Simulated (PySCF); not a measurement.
Predicted microwave data (PBE0/pcSseg-1 in PySCF (dipole) on a GFN2-xTB geometry, gas phase) for one isomer of C4H17NSi3:

```
Rotational constants : A = 1881, B = 515.0, C = 440.8 MHz
Dipole components    : |μa| = 0.71 D, |μb| = 0.01 D, |μc| = 0.51 D
Inertial defect      : -103.45 u·Å²
κ                    : -0.90
```

**Question.** Which candidate fits, each taken in the one conformer that was computed?
A. `[CH3:1][N:2]([CH3:3])[SiH2:4][CH2:5][SiH2:6][CH2:7][SiH3:8]` with C1–N2–Si4–C5 -80°, N2–Si4–C5–Si6 179°, Si4–C5–Si6–C7 56°, C5–Si6–C7–Si8 55°
B. `[CH3:1][CH2:2][CH2:3][CH2:4][N:5]([SiH3:6])[SiH2:7][SiH3:8]` with C1–C2–C3–C4 -178°, C2–C3–C4–N5 179°, C3–C4–N5–Si6 83°, C4–N5–Si7–Si8 85°
C. `[CH3:1][NH:2][Si@H:3]([SiH2:4][SiH3:5])[CH:6]([CH3:7])[CH3:8]` with C1–N2–Si3–Si4 -52°, N2–Si3–Si4–Si5 172°, N2–Si3–C6–C7 -165°

**Answer.** A. It is CN(C)[SiH2]C[SiH2]C[SiH3], an asymmetric top, point group C1. The candidates at the same level (rigid rotor, commonest isotopes):

```tsv
SMILES	A (MHz)	B (MHz)	C (MHz)	μa (D)	μb (D)	μc (D)	Δ (u·Å²)	point group	rotor
CCCCN([SiH3])[SiH2][SiH3]	1167	707.8	525.9	0.99	0.19	0.25	-185.95	C1	asymmetric top
CN[Si@H]([SiH2][SiH3])C(C)C	1229	766.6	547.3	1.33	0.18	0.74	-147.23	C1	asymmetric top
CN(C)[SiH2]C[SiH2]C[SiH3]	1881	515.0	440.8	0.71	0.01	0.51	-103.45	C1	asymmetric top
```

`CN[Si@H]([SiH2][SiH3])C(C)C` has B 49 % too high; `CCCCN([SiH3])[SiH2][SiH3]` has A 38 % too low. No structure here is proved a minimum.

Time and hardware: 3 timed runs behind this (PBE0/pcSseg-1 NMR shielding; inputs of 25 atoms) needed 88 s to 3.4 min of wall time each, on one thread of Intel Xeon at 2.5 GHz or Intel Xeon at 2.7 GHz. The hosts were shared with other jobs, which can slow a run.
